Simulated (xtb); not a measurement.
Relaxation of [hexachlorodisilane]+ (intended: bonds 6 Cl–Si, 1 Si–Si; flat 2D drawing taken as the geometry). Method: GFN2-xTB in xtb 6.7.1.

```bash
xtb start.xyz --gfn 2 --chrg 1 --uhf 1 --ohess vtight --cycles 600 --iterations 500
```

```xyz
8

Cl     0.163421    -2.278025     2.090982
Si     0.054476    -0.759366     0.697017
Cl    -1.905760    -0.403715     1.237684
Cl     2.014712    -1.115017     0.156349
Si    -0.054476     0.759366    -0.697017
Cl    -0.163421     2.278025    -2.090982
Cl     1.905760     0.403715    -1.237684
Cl    -2.014712     1.115017    -0.156349
```

Output:

```
   -------------------------------------------------
          |                Calculation Setup                |
           -------------------------------------------------

          program call               : xtb start.xyz --gfn 2 --chrg 1 --uhf 1 --ohess vtight --cycles 600 --iterations 500
          coordinate file            : start.xyz


           -------------------------------------------------
          |                 G F N 2 - x T B                 |
           -------------------------------------------------

        Reference                      10.1021/acs.jctc.8b01176
      * Hamiltonian:
        H0-scaling (s, p, d)           1.850000    2.230000    2.230000
        zeta-weighting                 0.500000
      * Dispersion:
        s8                             2.700000
        a1                             0.520000
        a2                             5.000000
        s9                             5.000000
      * Repulsion:
        kExp                           1.500000    1.000000
        rExp                           1.000000
      * Coulomb:
        alpha                          2.000000
        third order                    shell-resolved
        anisotropic                    true
        a3                             3.000000
        a5                             4.000000
        cn-shift                       1.200000
        cn-exp                         4.000000
        max-rad                        5.000000


          ...................................................
          :                      SETUP                      :
          :.................................................:
          :  # basis functions                  80          :
          :  # atomic orbitals                  72          :
          :  # shells                           24          :
          :  # electrons                        49          :
          :  max. iterations                   500          :
          :  Hamiltonian                  GFN2-xTB          :
          :  restarted?                      false          :
          :  GBSA solvation                  false          :
          :  PC potential                    false          :
          :  electronic temp.          300.0000000     K    :
          :  accuracy                    1.0000000          :
          :  -> integral cutoff          0.2500000E+02      :
          :  -> integral neglect         0.1000000E-07      :
          :  -> SCF convergence          0.1000000E-05 Eh   :
          :  -> wf. convergence          0.1000000E-03 e    :
          :  Broyden damping             0.4000000          :
          :  net charge                          1          :
          :  unpaired electrons                  1          :
          ...................................................

 iter      E             dE          RMSdq      gap      omega  full diag
   1    -29.8596583 -0.298597E+02  0.990E+00    1.28       0.0  T
   2    -29.4678799  0.391778E+00  0.116E+01    0.14       1.0  T
   3    -30.1097810 -0.641901E+00  0.640E+00    0.35       1.0  T
   4    -30.1851937 -0.754127E-01  0.873E+00    0.01       1.0  T
   5    -30.1298070  0.553867E-01  0.788E+00    0.02       1.0  T
   6    -29.9239848  0.205822E+00  0.885E+00    1.11       1.0  T
   7    -30.2389720 -0.314987E+00  0.361E+00    0.04       1.0  T
   8    -30.2412975 -0.232548E-02  0.137E+00    0.00       1.0  T
   9    -30.2466477 -0.535014E-02  0.198E+00    0.01       1.0  T
  10    -30.2328450  0.138026E-01  0.158E+00    0.01       1.0  T
  11    -30.2313068  0.153819E-02  0.258E+00    0.01       1.0  T
  12    -30.2165264  0.147805E-01  0.252E+00    0.03       1.0  T
  13    -30.2481643 -0.316379E-01  0.125E+00    0.06       1.0  T
  14    -30.2496301 -0.146587E-02  0.891E-01    0.06       1.0  T
  15    -30.2446829  0.494717E-02  0.190E+00    0.06       1.0  T
  16    -30.2505276 -0.584467E-02  0.398E-01    0.06       1.0  T
  17    -30.2501493  0.378338E-03  0.586E-01    0.05       1.0  T
  18    -30.2498372  0.312073E-03  0.724E-01    0.05       1.0  T
  19    -30.2502077 -0.370520E-03  0.547E-01    0.05       1.0  T
  20    -30.2505741 -0.366346E-03  0.302E-01    0.05       1.0  T
  21    -30.2507004 -0.126296E-03  0.154E-01    0.06       1.0  T
  22    -30.2507397 -0.393588E-04  0.541E-02    0.06       1.0  T
  23    -30.2507452 -0.545521E-05  0.880E-03    0.06       4.0  T
  24    -30.2507452  0.159081E-07  0.911E-03    0.06       3.9  T
  25    -30.2507453 -0.119370E-06  0.423E-03    0.06       8.4  T
  26    -30.2507453 -0.156293E-07  0.315E-03    0.06      11.2  T
  27    -30.2507453  0.875730E-08  0.382E-03    0.06       9.3  T
  28    -30.2507453 -0.253205E-07  0.881E-04    0.06      40.1  T
  29    -30.2507453 -0.111802E-08  0.351E-04    0.06     100.7  T

   *** convergence criteria satisfied after 29 iterations ***

         #    Occupation            Energy/Eh            Energy/eV
[...]
     4  17 Cl   1.480 --     2 Si   1.293
     5  14 Si   3.894 --     6 Cl   1.305     7 Cl   1.296     8 Cl   1.293
     6  17 Cl   1.491 --     5 Si   1.305
     7  17 Cl   1.482 --     5 Si   1.296
     8  17 Cl   1.480 --     5 Si   1.293
 ---------------------------------------------------------------------------

Topologies differ in total number of bonds
Writing topology from bond orders to xtbtopo.mol

molecular dipole:
                 x           y           z       tot (Debye)
 q only:        0.002      -0.005       0.002
   full:        0.002       0.002       0.001       0.008
molecular quadrupole (traceless):
                xx          xy          yy          xz          yz          zz
 q only:      -40.727      -4.618      33.501       3.660     -59.996       7.226
  q+dip:      -44.121      -7.674      31.865       4.478     -69.334      12.256
   full:      -44.719      -7.111      31.444       5.375     -68.088      13.276

           -------------------------------------------------
          |                Geometry Summary                 |
           -------------------------------------------------

      molecular mass/u    :      268.8886229
   center of mass at/Å    :       -0.0000651       0.0001821      -0.0000749
  moments of inertia/u·Å² :        0.4238538E+03   0.6599624E+04   0.6976866E+04
rotational constants/cm⁻¹ :        0.3977228E-01   0.2554332E-02   0.2416218E-02

 * 6 selected distances

     #   Z          #   Z                                           value/Å
     1  17 Cl       2  14 Si                                      1.9755772
     2  14 Si       3  17 Cl                                      1.9791001
     2  14 Si       4  17 Cl                                      1.9799731 (max)
     5  14 Si       6  17 Cl                                      1.9755595 (min)
     5  14 Si       7  17 Cl                                      1.9790633
     5  14 Si       8  17 Cl                                      1.9799574

 * 1 distinct bonds (by element types)

   Z      Z             #   av. dist./Å        max./Å        min./Å
  14 Si  17 Cl          6     1.9782051     1.9799731     1.9755595

           -------------------------------------------------
          |               Frequency Printout                |
           -------------------------------------------------
 projected vibrational frequencies (cm⁻¹)
Molecule has no symmetry elements
It seems to be the C1 point group
eigval :       -0.00    -0.00    -0.00     0.00     0.00     0.00
eigval :       -1.84    -1.55     1.98     3.27     3.66     4.08
eigval :      125.67   126.08   126.46   126.93   137.36   212.08
eigval :      392.22   422.81   598.61   598.70   610.38   611.07
 reduced masses (amu)
   1: 34.70   2: 34.33   3: 33.95   4: 33.99   5: 34.19   6: 34.15   7: 35.20   8: 35.43
   9: 35.39  10: 34.23  11: 35.24  12: 35.09  13: 34.47  14: 34.39  15: 34.45  16: 34.49
  17: 30.05  18: 30.62  19: 35.14  20: 34.46  21: 30.69  22: 30.70  23: 30.67  24: 30.66
 IR intensities (km·mol⁻¹)
   1:  1.82   2:  0.35   3:  2.77   4:  3.09   5:  1.57   6:  2.01   7:  0.00   8:  0.14
   9:  0.00  10:  0.00  11:  0.29  12:  0.02  13:  0.02  14:  6.77  15: 13.41  16:  0.01
  17:******  18:  0.01  19:709.74  20:  0.00  21: 71.42  22: 32.41  23:105.85  24:  0.29
 Raman intensities (Ä⁴*amu⁻¹)
   1:  0.00   2:  0.00   3:  0.00   4:  0.00   5:  0.00   6:  0.00   7:  0.00   8:  0.00
   9:  0.00  10:  0.00  11:  0.00  12:  0.00  13:  0.00  14:  0.00  15:  0.00  16:  0.00
  17:  0.00  18:  0.00  19:  0.00  20:  0.00  21:  0.00  22:  0.00  23:  0.00  24:  0.00
 output can be read by thermo (or use thermo option).
 writing <g98.out> molden fake output.
 recommended (thermochemical) frequency scaling factor: 1.0
           -------------------------------------------------
          |             Thermodynamic Functions             |
           -------------------------------------------------

c1  symmetry found (for desy threshold:  0.10E+00) used in thermo
 inverting freq            1   1.8431707524626804
 inverting freq            2   1.5468605503288337

          ...................................................
          :                      SETUP                      :
          :.................................................:
          :  # frequencies                          18      :
          :  # imaginary freq.                       0      :
          :  linear?                             false      :
          :  only rotor calc.                    false      :
          :  symmetry                               c1      :
          :  rotational number                       1      :
          :  scaling factor                  1.0000000      :
          :  rotor cutoff                   50.0000000 cm⁻¹ :
          :  imag. cutoff                  -20.0000000 cm⁻¹ :
          :.................................................:

    mode    ω/cm⁻¹     T·S(HO)/kcal·mol⁻¹    T·S(FR)/kcal·mol⁻¹   T·S(vib)
   ------------------------------------------------------------------------
       1      1.84    -3.39038 (  0.00%)    -2.03373 (100.00%)    -2.03373
       2      1.55    -3.49422 (  0.00%)    -2.08554 (100.00%)    -2.08554
       3      1.98    -3.34860 (  0.00%)    -2.01288 (100.00%)    -2.01288
       4      3.27    -3.05064 (  0.00%)    -1.86411 (100.00%)    -1.86413
       5      3.66    -2.98403 (  0.00%)    -1.83083 (100.00%)    -1.83087
       6      4.08    -2.91916 (  0.00%)    -1.79843 (100.00%)    -1.79848
       7    125.67    -0.89780 ( 97.56%)    -0.78351 (  2.44%)    -0.89500
       8    126.08    -0.89595 ( 97.59%)    -0.78256 (  2.41%)    -0.89321
       9    126.46    -0.89421 ( 97.61%)    -0.78166 (  2.39%)    -0.89152
      10    126.93    -0.89206 ( 97.65%)    -0.78055 (  2.35%)    -0.88944
      11    137.36    -0.84685 ( 98.27%)    -0.75717 (  1.73%)    -0.84531
      12    212.08    -0.60396 ( 99.69%)    -0.62849 (  0.31%)    -0.60403
   ------------------------------------------------------------------------

   temp. (K)  partition function   enthalpy   heat capacity  entropy
                                   cal/mol     cal/K/mol   cal/K/mol   J/K/mol
 298.15  VIB  0.375E+14             6784.900     24.295     59.468
         ROT  0.107E+08              888.752      2.981     35.141
         INT  0.401E+21             7673.652     27.276     94.609
         TR   0.427E+28             1481.254      4.968     42.647
         TOT                        9154.9059    32.2440   137.2560   574.2791

       T/K    H(0)-H(T)+PV         H(T)/Eh          T*S/Eh         G(T)/Eh
   ------------------------------------------------------------------------
    298.15    0.145893E-01    0.239406E-01    0.652148E-01   -0.412742E-01
   ------------------------------------------------------------------------

         :::::::::::::::::::::::::::::::::::::::::::::::::::::
         ::                  THERMODYNAMIC                  ::
         :::::::::::::::::::::::::::::::::::::::::::::::::::::
         :: total free energy         -30.548767015595 Eh   ::
         ::.................................................::
         :: total energy              -30.507492845153 Eh   ::
         :: zero point energy           0.009351316950 Eh   ::
         :: G(RRHO) w/o ZPVE           -0.050625487392 Eh   ::
         :: G(RRHO) contrib.           -0.041274170442 Eh   ::
         :::::::::::::::::::::::::::::::::::::::::::::::::::::

optimized geometry written to: xtbopt.xyz


           -------------------------------------------------
          | TOTAL ENERGY              -30.507492845153 Eh   |
          | TOTAL ENTHALPY            -30.483552257051 Eh   |
          | TOTAL FREE ENERGY         -30.548767015595 Eh   |
          | GRADIENT NORM               0.000400214142 Eh/α |
          | HOMO-LUMO GAP               0.000018445958 eV   |
           -------------------------------------------------
```

The Si–Si bond broke during the relaxation: the run ends as two SiCl3 fragments far apart. They share the charge and the unpaired electron equally (near-zero dipole and HOMO-LUMO gap), an artefact of the method; a real separation gives SiCl3+ and a SiCl3 radical. xtb reports convergence, but the final gradient norm is 0.00040 Eh/bohr, too large for a stationary point. The energy, frequencies and thermochemistry above are not those of a bound [hexachlorodisilane]+.
